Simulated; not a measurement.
A set of 12 reactions (redistribution), with CCSD(T)/CBS values in kJ/mol:

| reaction | ΔE |
| --- | --- |
| `OB(O[SiH3])O[SiH3]` + `[NH]=[Nb]([NH2])([OH])[OH]` → `NB(O[SiH3])O[SiH3]` + `[NH]=[Nb]([OH])([OH])[OH]` | 4.2 |
| `C[Si@H]1C[C@H]1F` + `[SiH3]BCl` → `F[C@H]1C[Si@H]1[SiH3]` + `CBCl` | -41.6 |
| `[SiH3][SiH2][SnH3]` + `C[SiH](N)[AlH2]` → `N[SiH]([AlH2])[SiH3]` + `C[SiH2][SnH3]` | 11.4 |
| `N[SiH](F)CF` + `N[SiH2]N[SiH](N)O` → `N[Si@H](O)N[Si@@H](N)F` + `N[SiH2]CF` | -4.4 |
| `N[SiH](F)CF` + `C#[C][Sn]([F])([F])[F]` → `C#C[SiH](F)CF` + `[NH2][Sn]([F])([F])[F]` | 38.6 |
| `O[SiH](F)[SiH2]F` + `COC[SeH]` → `F[SiH2]OC[SeH]` + `C[SiH](O)F` | -226.7 |
| `[SiH3][GeH3]` + `[SiH3]OB(Cl)Cl` → `ClB(Cl)[SiH2][GeH3]` + `O[SiH3]` | 139.4 |
| `C=CCN[SiH2]Cl` + `O=C=N[SiH3]` → `O=C=N[SiH2]Cl` + `C=CCN[SiH3]` | 15.4 |
| `[AlH2]/[N]=C\[SeH]` + `[F][Ti]([F])([SH])[Cl]` → `[F][Ti]([F])([Cl])[SeH]` + `[AlH2]/[N]=C\S` | -8.8 |
| `CN[BH][AlH2]` + `C[SiH](S)[SiH2]Cl` → `C[SiH](S)[SiH2][AlH2]` + `CNBCl` | -83.6 |
| `[Cl][SnH3]` + `C#C[Si](Cl)(Cl)Cl` → `C#[C][SnH2][Cl]` + `Cl[SiH](Cl)Cl` | 14.6 |
| `F[SiH2][TeH]` + `OBC(F)[SiH3]` → `O[SiH](F)[TeH]` + `BC(F)[SiH3]` | 25.7 |

Calculated with an electronic-structure code (gas phase, PBE0-D4/def2-TZVP geometries, no zero-point term in ΔE). CCSD(T)/CBS adds triple-zeta CCSD(T) − MP2 to the extrapolated MP2 energy (def2 sets, frozen cores). This one scheme is used for every species. Double bonds are as drawn, so ΔE can hold a change between cis and trans. DFT in def2-TZVPP. B3LYP here is the variant with VWN-RPA as its local correlation; programs differ in this. def2 core potentials past Kr. For Ge, Nb, Se, Sn, Te, Ti outer-core shells are correlated without core-valence functions, which leaves a few kJ/mol of doubt a bond. Scalar relativity is left out up to krypton. One conformer a species, not always the lowest. Close contacts that the SMILES don't draw, and that count in the energies: Al···S 2.52 Å in `C[SiH](S)[SiH2][AlH2]`.

Give the mean, mean absolute and largest difference (level minus CCSD(T)/CBS, kJ/mol) for: PBE-D4, B3LYP-D4, PBE, r2SCAN, PBE0, B3LYP, HF/def2-TZVPP, MP2/def2-TZVPP, CCSD/def2-TZVPP, CCSD(T)/def2-TZVPP, HF/def2-QZVPP, MP2/def2-QZVPP, SCS-MP2/def2-QZVPP, CCSD/CBS(def2). (Best estimate.)

The calculation gave: 
| level | mean | mean absolute | largest |
| --- | --- | --- | --- |
| PBE-D4 | -0.5 | 8.6 | 30.9 |
| B3LYP-D4 | 1.8 | 4.0 | 10.8 |
| PBE | -0.2 | 8.1 | 32.4 |
| r2SCAN | -1.2 | 4.8 | -13.5 |
| PBE0 | 0.0 | 5.2 | 19.8 |
| B3LYP | 2.4 | 4.5 | 13.3 |
| HF/def2-TZVPP | 4.7 | 7.0 | 27.8 |
| MP2/def2-TZVPP | -0.6 | 2.4 | -10.6 |
| CCSD/def2-TZVPP | 1.7 | 1.9 | 6.9 |
| CCSD(T)/def2-TZVPP | 0.9 | 1.8 | -4.4 |
| HF/def2-QZVPP | 4.7 | 7.4 | 29.2 |
| MP2/def2-QZVPP | -1.2 | 2.2 | -12.4 |
| SCS-MP2/def2-QZVPP | 0.6 | 2.2 | -6.8 |
| CCSD/CBS(def2) | 0.8 | 1.4 | 5.3 |

The largest T1 diagnostic in the set is 0.025, for `[F][Ti]([F])([SH])[Cl]` (customary mark 0.02).

CCSD(T)/CBS is a level of theory with its own doubt, and the functionals carry their triple-zeta basis error, so these figures describe this set and don't rank the functionals.

Wall-clock times of runs on species here (5 to 15 atoms): PBE-D4/def2-TZVPP single point (47 runs), 0.8 to 23 s each on 2 to 4 threads, plus one NVIDIA H100 GPU for 6 of the runs; PBE0-D4/def2-TZVPP single point (47 runs), 0.8 to 17 s each on 2 to 4 threads, plus one NVIDIA H100 GPU for 6 of the runs; CCSD(T)/def2-QZVPP single point (4 runs), 5.5 to 16 s each on one NVIDIA H100 GPU, with 2 threads; MP2/def2-QZVPP single point (43 runs), 4.2 to 49 s each on 2 to 4 threads, plus one NVIDIA H100 GPU for 6 of the runs; CCSD(T)/def2-TZVPP single point (47 runs), 2.2 s to 14 min each on 2 to 4 threads, plus one NVIDIA H100 GPU for 9 of the runs; PBE0-D4/def2-TZVP vibrational analysis (33 runs), 15 s to 4.5 min each on 2 to 4 threads. They ran on various AMD EPYC, Arm Neoverse and Intel Xeon processors (where recorded). Some hosts and some GPUs were shared, so the times are rough. The program was a development build.
